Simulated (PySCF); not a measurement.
Si(Cl)(Br)(Me)(NH2) (CH5BrClNSi), SMILES C[Si](N)(Cl)Br. Atoms are numbered in the order given.

```xyz
10

C      1.7499    -1.3589     0.3687
Si     0.2261    -0.5854    -0.3470
N     -0.8683    -1.7683    -0.9209
Cl     0.6842     0.6163    -1.9624
Br    -0.6462     0.7658     1.2203
H      1.4908    -1.9896     1.2332
H      2.2475    -1.9804    -0.3907
H      2.4477    -0.5812     0.7109
H     -1.1443    -2.5239    -0.3020
H     -1.6427    -1.4792    -1.5093
```

Coordinates come from a PBE0-D3(BJ)/def2-SVP optimisation. The values are those of a single conformer.

The numbers are results of PySCF with PBE/def2-TZVP, not measurements.

ESP charges are fitted to the potential on shells at 1.4 to 2.0 van der Waals radii. Atomic charges (e):

```tsv
atom	meta-Löwdin	Löwdin	IAO	ESP fit
C1	-0.62	-0.44	-0.75	-0.61
Si2	0.97	-0.49	1.10	0.47
N3	-0.71	-0.23	-0.84	-0.86
Cl4	-0.29	0.25	-0.31	-0.13
Br5	-0.29	0.16	-0.29	-0.19
H6	0.14	0.14	0.17	0.20
H7	0.15	0.14	0.18	0.20
H8	0.15	0.14	0.18	0.17
H9	0.25	0.16	0.28	0.38
H10	0.25	0.16	0.28	0.36
```

Computed Mayer and Wiberg (Löwdin basis) orders of the bonds:
```tsv
bond	Mayer	Wiberg
C1–Si2	1.02	1.23
Si2–N3	1.23	1.56
Si2–Cl4	1.18	1.79
Si2–Br5	1.11	1.69
C1–H6	0.93	0.89
C1–H7	0.94	0.89
C1–H8	0.94	0.89
N3–H9	0.91	0.94
N3–H10	0.91	0.94
```
